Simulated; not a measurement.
# Two structures, one formula

The two ends of one reaction step of C3H16BNSi2, closed shell (PBE0-D4/def2-TZVP).

A:

B1  (-0.909, -0.025, -0.258)
C2  (1.746, -2.156, 0.806)
C3  (-1.052, -0.822, -1.613)
C4  (-1.796, -0.459, 0.974)
H5  (1.758, -1.078, 0.649)
N6  (-0.048, 1.122, -0.172)
Si7  (0.877, 1.603, -1.576)
Si8  (0.042, 2.011, 1.332)
H9  (1.984, -2.374, 1.846)
H10  (0.756, -2.547, 0.571)
H11  (2.484, -2.625, 0.156)
H12  (-0.192, -0.769, -2.286)
H13  (-1.907, -0.415, -2.170)
H14  (-1.276, -1.877, -1.440)
H15  (-2.783, 0.013, 0.877)
H16  (-1.973, -1.537, 0.985)
H17  (-1.412, -0.173, 1.957)
H18  (1.868, 0.559, -1.949)
H19  (-0.008, 1.852, -2.742)
H20  (1.607, 2.853, -1.251)
H21  (0.922, 3.188, 1.129)
H22  (-1.301, 2.484, 1.756)
H23  (0.612, 1.173, 2.419)
(Å)

B:

```tsv
atom	x (Å)	y (Å)	z (Å)
B1	-0.2009	-0.7968	0.0069
C2	0.7322	-1.7785	0.8838
C3	-0.3397	-1.3045	-1.5210
C4	-1.6183	-0.4347	0.6878
H5	1.6752	0.3620	-0.1812
N6	0.7232	0.7044	-0.0575
Si7	0.2900	1.6945	-1.4857
Si8	0.6247	1.6303	1.4705
H9	0.9039	-1.4487	1.9147
H10	0.2534	-2.7609	0.9565
H11	1.7161	-1.9577	0.4283
H12	0.6200	-1.4632	-2.0283
H13	-0.9589	-0.6767	-2.1745
H14	-0.8371	-2.2805	-1.5021
H15	-2.2070	0.3092	0.1384
H16	-2.2251	-1.3468	0.7058
H17	-1.5621	-0.1025	1.7323
H18	0.9435	1.1243	-2.6816
H19	-1.1794	1.7551	-1.5956
H20	0.8193	3.0651	-1.2472
H21	1.8186	2.5125	1.5303
H22	-0.5984	2.4584	1.3770
H23	0.6070	0.7359	2.6426
```

Program: an electronic-structure code. Basis: def2-TZVPP. Cores are frozen in the correlated methods. B3LYP uses VWN-RPA correlation.

Q: Which structure is lower at CCSD(T), and by how much? (Judge from chemistry; the value comes from the calculation.)

A: By the calculation: A, by 22.02 kcal/mol (electronic energy, against the other). By their contacts, A is a complex of C₂H₁₂BNSi₂ ([CH3][B]([CH3])[N]([SiH3])[SiH3]) + CH₄ and B is C₃H₁₆BNSi₂ ([CH3][B]([CH3])([CH3])[NH]([SiH3])[SiH3]).

All methods give the same order:

```tsv
method	E(B) − E(A) (kcal/mol)
SPW92	14.39
PBE-D4	21.15
BLYP-D4	24.95
r2SCAN-D4	23.03
B97M-V	25.93
PBE0-D4	21.42
B3LYP-D4	25.35
r2SCAN0-D4	22.83
BHLYP-D4	26.34
CAM-B3LYP-D4	25.16
wB97X-V	22.89
wB97M-V	22.38
B2PLYP	26.41
PBE-QIDH	21.60
RPA on PBE	21.97
HF	36.02
MP2	20.86
CCSD	23.58
CCSD(T)	22.02
```

No T1 diagnostic of these runs exceeds 0.011.

Labels in which every atom is bracketed show which atoms are joined, not bond orders.

For scale, one of the runs: CCSD(T)/def2-TZVPP, 463 basis functions, launched by `dft run in.yaml --threads 4 --pin off --events-out ev --progress --plain --max-ram 66560MiB --backend cuda --devices 0, --max-vram 37GiB`. Time: 20 s of wall clock on 4 CPU threads of an AMD EPYC 7R13 and a share of one NVIDIA H100; the host was shared. Peak host memory: 1.2 GiB.
